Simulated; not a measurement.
Species: Db. Configuration: [Rn] 5f13 6d4 7s2 (not the ground configuration).

All-electron calculation, Dirac Kohn-Sham, PBEsol, spin-unpolarised, spherical densities, finite nucleus; open shells fill j = l - 1/2 first; Fermi nuclear charge, rms radius 5.96 fm (estimated from 0.836 A^(1/3) + 0.57 fm). Program: a radial shooting solver on a logarithmic mesh with Libxc functionals.

Energy parts (Ry):
part                        energy
total                  -79418.9161
kinetic                106204.8462
electron-nucleus      -213323.2908
Hartree                 28914.8011
exchange-correlation    -1215.2725

Orbitals (lengths in bohr, moments of r in powers of bohr; r(max) is where P^2 peaks):
| orbital | occ. | eigenvalue (Ry) | <1/r> | r(max) | <r^4> | small-component weight |
|---|---|---|---|---|---|---|
| 1s1/2 | 2 | -11835.56 | 159.1 | 0.006221 | 9.354e-08 | 1.75e-01 |
| 2s1/2 | 2 | -2332.247 | 41.66 | 0.03912 | 0.00001174 | 4.24e-02 |
| 2p1/2 | 2 | -2264.793 | 41.90 | 0.02654 | 6.348e-06 | 4.28e-02 |
| 2p3/2 | 4 | -1708.599 | 26.61 | 0.03735 | 0.00001576 | 3.38e-02 |
| 3s1/2 | 2 | -613.0367 | 14.85 | 0.1116 | 0.0004187 | 1.48e-02 |
| 3p1/2 | 2 | -580.8680 | 14.81 | 0.1022 | 0.0003436 | 1.48e-02 |
| 3p3/2 | 4 | -448.4018 | 10.74 | 0.1233 | 0.0006628 | 1.22e-02 |
| 3d3/2 | 4 | -397.8863 | 10.65 | 0.09370 | 0.0004049 | 1.21e-02 |
| 3d5/2 | 6 | -373.4978 | 9.960 | 0.09904 | 0.0004823 | 1.15e-02 |
| 4s1/2 | 2 | -168.3120 | 6.356 | 0.2471 | 0.008007 | 5.65e-03 |
| 4p1/2 | 2 | -152.9833 | 6.262 | 0.2417 | 0.007844 | 5.57e-03 |
| 4p3/2 | 4 | -116.2364 | 4.871 | 0.2810 | 0.01392 | 4.54e-03 |
| 4d3/2 | 4 | -92.17816 | 4.702 | 0.2672 | 0.01357 | 4.32e-03 |
| 4d5/2 | 6 | -85.86531 | 4.458 | 0.2777 | 0.01569 | 4.09e-03 |
| 4f5/2 | 6 | -54.17469 | 4.233 | 0.2294 | 0.01373 | 3.74e-03 |
| 4f7/2 | 8 | -52.37141 | 4.142 | 0.2339 | 0.01470 | 3.65e-03 |
| 5s1/2 | 2 | -40.62545 | 2.914 | 0.4975 | 0.1236 | 2.04e-03 |
| 5p1/2 | 2 | -34.05679 | 2.807 | 0.5048 | 0.1390 | 1.94e-03 |
| 5p3/2 | 4 | -24.08464 | 2.267 | 0.5812 | 0.2493 | 1.53e-03 |
| 5d3/2 | 4 | -14.48094 | 2.054 | 0.6083 | 0.3588 | 1.30e-03 |
| 5d5/2 | 6 | -13.02231 | 1.954 | 0.6313 | 0.4223 | 1.22e-03 |
| 6s1/2 | 2 | -6.32685 | 1.241 | 1.020 | 2.648 | 5.35e-04 |
| 6p1/2 | 2 | -4.20823 | 1.122 | 1.088 | 3.943 | 4.46e-04 |
| 6p3/2 | 4 | -2.47617 | 0.8856 | 1.296 | 8.931 | 3.00e-04 |
| 5f5/2 | 6 | -2.13528 | 1.507 | 0.7123 | 1.531 | 7.67e-04 |
| 5f7/2 | 7 | -1.88177 | 1.465 | 0.7270 | 1.745 | 7.32e-04 |
| 7s1/2 | 2 | -0.47127 | 0.4118 | 2.598 | 183.0 | 6.33e-05 |
| 6d3/2 | 4 | -0.30379 | 0.5714 | 1.709 | 80.95 | 1.23e-04 |
| 6d5/2 | 0 | -0.20935 | 0.5177 | 1.835 | 131.7 | 1.00e-04 |

The highest occupied level is 6d3/2 at -4.133 eV. Summed over all electrons, <r^2> = 85.91 bohr^2, which gives a Langevin (diamagnetic) susceptibility term of -68 x 10^-6 cm^3/mol. The electron density at the nucleus is 1.875e+07 e/bohr^3. The density falls to 0.001 e/bohr^3 at r = 4.80 bohr.

Run time: the run behind this needed 0.29 s of wall time on one thread (processor not recorded).
